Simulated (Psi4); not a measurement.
Here is a job for Psi4.
```
memory 2 GB

molecule {
0 1
Se    0.76377131    0.00166165    0.24184217
Cl   -0.12014267    1.95181638    0.54853392
N    -0.70866661   -0.81090548   -0.46759787
C    -1.37257569   -1.81031362    0.34256432
C    -0.67150488   -1.14363266   -1.87609575
H    -2.41498834   -1.87994049    0.02522801
H    -0.91617502   -2.80274228    0.25149347
H    -1.34578532   -1.49754518    1.38494170
H    -0.18169051   -2.10428667   -2.07291005
H    -1.69640694   -1.19660789   -2.24884735
H    -0.14560326   -0.35623605   -2.41324238
}

set {
  basis def2-sv(p)
}

energy('r2scan')
print_variables()
```

### Question
Predict the nuclear repulsion energy from Psi4 with R2SCAN/def2-SV(P).

### Answer
458.0723 Eh

### Question
Predict the total energy from R2SCAN/def2-SV(P).

### Answer
-81515.3828 eV

### Question
What is the computed number of basis functions (R2SCAN/def2-SV(P))?

### Answer
104

### Question
What dipole moment does R2SCAN/def2-SV(P) give?

### Answer
3.00 D

### Question
Roughly what does it cost on one core?

### Answer
very roughly 14 core-seconds.
